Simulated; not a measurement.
Species: Fm0.2+. Configuration: [Hg] 5f12 6p5.8 7s2 (fractional occupations, a model configuration).

All-electron calculation, scalar-relativistic Kohn-Sham, PBE, spin-unpolarised, spherical densities, point nucleus. Program: a radial shooting solver on a logarithmic mesh with Libxc functionals.

Energy parts (eV):
| part | energy |
|---|---|
| total | -945145.64 |
| kinetic | 1161651.04 |
| electron-nucleus | -2439023.24 |
| Hartree | 347216.35 |
| exchange-correlation | -14989.79 |

Orbitals (lengths in bohr, moments of r in powers of bohr; r(max) is where P^2 peaks; r(90%) holds 90 % of the orbital's charge):
\begin{tabular}{lrrrr}
orbital & occ. & eigenvalue (eV) & r(90%) & r(max) \\ \hline
1s & 2 & -142996.1 & 0.0224 & 0.006887 \\
2s & 2 & -27630.85 & 0.0788 & 0.04214 \\
2p & 6 & -22145.73 & 0.0789 & 0.03708 \\
3s & 2 & -7156.649 & 0.191 & 0.1201 \\
3p & 6 & -5664.916 & 0.204 & 0.1253 \\
3d & 10 & -4547.990 & 0.193 & 0.1029 \\
4s & 2 & -1909.093 & 0.399 & 0.2665 \\
4p & 6 & -1424.368 & 0.439 & 0.2895 \\
4d & 10 & -998.7932 & 0.464 & 0.2919 \\
4f & 14 & -568.3891 & 0.467 & 0.2497 \\
5s & 2 & -439.3084 & 0.797 & 0.5423 \\
5p & 6 & -284.1708 & 0.913 & 0.6084 \\
5d & 10 & -138.5788 & 1.08 & 0.6781 \\
5f & 12 & -7.0361 & 1.81 & 0.8247 \\
6s & 2 & -62.1595 & 1.78 & 1.138 \\
6p & 5.8 & -26.8837 & 2.34 & 1.395 \\
7s & 2 & -5.3249 & 5.48 & 3.123 \\
\end{tabular}

The highest occupied level is 7s at -5.325 eV. Summed over all electrons, <r^2> = 83.99 bohr^2, which gives a Langevin (diamagnetic) susceptibility term of -66.5 x 10^-6 cm^3/mol.

The run behind this took 0.18 s of wall time on one thread (processor not recorded).
